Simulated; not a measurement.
Input (B3LYP-D3(BJ)/def2-TZVP):

Input:
```yaml
crystal:
  periodic: [false, false, false]
  atoms:
    - {symbol: F, position_ang: [-0.12047663, 2.25602839, 0.45168414]}
    - {symbol: C, position_ang: [0.03573372, 1.03218263, 0.18873218]}
    - {symbol: C, position_ang: [1.13570346, 0.22789014, -0.16192305]}
    - {symbol: F, position_ang: [2.38067905, 0.46427639, -0.33865487]}
    - {symbol: C, position_ang: [0.34793917, -0.93496070, -0.24488156]}
    - {symbol: F, position_ang: [0.57755054, -2.14491461, -0.51803595]}
    - {symbol: C, position_ang: [-0.95519728, -0.16932993, 0.13472340]}
    - {symbol: F, position_ang: [-1.51085337, -0.51040595, 1.28184643]}
    - {symbol: F, position_ang: [-1.88255760, -0.10996615, -0.80198009]}
basis:
  gaussian:
    orbitals: def2-TZVP
hamiltonian:
  xc: b3lyp
  dispersion: d3bj
total_charge: 1
relax: {f_tol: 0.002, max_steps: 150}
```

Output:

```
Functional definition: B3LYP
integrals: 0.24 GiB planned
1500 factors; their error is unknown
mean field: 2.09 GiB planned
mean field evaluation 1: about -17721.9805 eV, gradient 6.5e1 eV
mean field evaluation 2: about -17720.1085 eV, gradient 7.8e1 eV
mean field evaluation 4: about -17727.5235 eV, gradient 2.7e0 eV
mean field evaluation 8: about -17727.5336 eV, gradient 2.1e-1 eV
mean field evaluation 16: about -17727.5643 eV, gradient 4.7e-4 eV
mean field -17727.56433828 eV, -651.4759732572 hartree, gradient 2.2e-5 eV, S^2 0.000000; 0 other end points of the search recorded, 0 dependent functions left out
the calculation of the forces begins
reference -17727.56454051 eV, -651.4759806889 hartree; 34, 34 occupied and 245, 245 virtual orbitals, 1500 factors
relax step   1: F+E_penalty+E_count = -17727.87804832 eV  Δ(F+E_penalty+E_count) = +0.000e0 eV  max|allowed force component| = 8.011e-1 eV/Å  Δτ_max = 0.0000 Å  (33 SCF iters, accepted)
these checks for a lower state are left out or cut short: starts, cluster_reference, orbital_swaps, neighbouring_geometries, increment
integrals: 0.24 GiB planned
1500 factors; their error is unknown
mean field: 2.10 GiB planned
mean field -17727.59480896 eV, -651.4770930338 hartree, gradient 2.4e-5 eV, S^2 0.000000; 0 other end points of the search recorded, 0 dependent functions left out
the calculation of the forces begins
reference -17727.59501090 eV, -651.4771004550 hartree; 34, 34 occupied and 245, 245 virtual orbitals, 1500 factors
relax step   2: F+E_penalty+E_count = -17727.90563353 eV  Δ(F+E_penalty+E_count) = -2.759e-2 eV  max|allowed force component| = 3.233e-1 eV/Å  Δτ_max = 0.0201 Å  (34 SCF iters, accepted)
these checks for a lower state are left out or cut short: starts, cluster_reference, orbital_swaps, neighbouring_geometries, increment
integrals: 0.24 GiB planned
1500 factors; their error is unknown
mean field: 2.10 GiB planned
mean field evaluation 32: about -17727.6003 eV, gradient 3.8e-4 eV
mean field -17727.60027077 eV, -651.4772937517 hartree, gradient 2.4e-5 eV, S^2 0.000000; 0 other end points of the search recorded, 0 dependent functions left out
the calculation of the forces begins
reference -17727.60047248 eV, -651.4773011643 hartree; 34, 34 occupied and 245, 245 virtual orbitals, 1500 factors
relax step   3: F+E_penalty+E_count = -17727.91002878 eV  Δ(F+E_penalty+E_count) = -4.395e-3 eV  max|allowed force component| = 9.860e-2 eV/Å  Δτ_max = 0.0075 Å  (33 SCF iters, accepted)
these checks for a lower state are left out or cut short: starts, cluster_reference, orbital_swaps, neighbouring_geometries, increment
integrals: 0.24 GiB planned
1500 factors; their error is unknown
mean field: 2.10 GiB planned
mean field -17727.60052626 eV, -651.4773031408 hartree, gradient 2.4e-5 eV, S^2 0.000000; 0 other end points of the search recorded, 0 dependent functions left out
the calculation of the forces begins
reference -17727.60072798 eV, -651.4773105539 hartree; 34, 34 occupied and 245, 245 virtual orbitals, 1500 factors
relax step   4: F+E_penalty+E_count = -17727.91019664 eV  Δ(F+E_penalty+E_count) = -1.679e-4 eV  max|allowed force component| = 2.731e-2 eV/Å  Δτ_max = 0.0010 Å  (34 SCF iters, accepted)
these checks for a lower state are left out or cut short: starts, cluster_reference, orbital_swaps, neighbouring_geometries, increment
integrals: 0.24 GiB planned
1500 factors; their error is unknown
mean field: 2.10 GiB planned
mean field -17727.60053842 eV, -651.4773035876 hartree, gradient 2.4e-5 eV, S^2 0.000000; 0 other end points of the search recorded, 0 dependent functions left out
the calculation of the forces begins
reference -17727.60074014 eV, -651.4773110008 hartree; 34, 34 occupied and 245, 245 virtual orbitals, 1500 factors
relax step   5: F+E_penalty+E_count = -17727.91020756 eV  Δ(F+E_penalty+E_count) = -1.092e-5 eV  max|allowed force component| = 1.422e-3 eV/Å  Δτ_max = 0.0004 Å  (34 SCF iters, accepted)
integrals: 0.24 GiB planned
1500 factors; their error is unknown
mean field: 2.10 GiB planned
mean field evaluation 64: about -17727.5699 eV, gradient 1.9e-1 eV
mean field -17727.60053842 eV, -651.4773035876 hartree, gradient 2.4e-5 eV, S^2 0.000000; 1 other end points of the search recorded, 0 dependent functions left out
the calculation of the forces begins
reference -17727.60074014 eV, -651.4773110008 hartree; 34, 34 occupied and 245, 245 virtual orbitals, 1500 factors
Total energy: -17727.91040928 eV, -651.4886911317 hartree
Atom 0 at    -0.119366     2.229348     0.446442 Å, force    -0.000027    -0.000125    -0.000169 eV/Å
Atom 1 at     0.033459     1.009031     0.184668 Å, force    -0.000209     0.000289     0.000547 eV/Å
Atom 2 at     1.139572     0.228578    -0.162557 Å, force     0.000222    -0.000005    -0.000059 eV/Å
Atom 3 at     2.383422     0.464806    -0.339002 Å, force     0.000389     0.000118    -0.000182 eV/Å
Atom 4 at     0.338575    -0.914090    -0.239152 Å, force    -0.000272    -0.000591     0.000443 eV/Å
Atom 5 at     0.570570    -2.119422    -0.511935 Å, force     0.000034     0.000207    -0.000136 eV/Å
Atom 6 at    -0.955362    -0.169315     0.134738 Å, force    -0.001422    -0.000150    -0.000192 eV/Å
Atom 7 at    -1.503481    -0.511166     1.291323 Å, force     0.000780     0.000137    -0.000081 eV/Å
Atom 8 at    -1.878869    -0.106970    -0.813013 Å, force     0.000504     0.000121    -0.000170 eV/Å
Dipole moment:     0.391825     0.074427    -0.055631 e Å
```
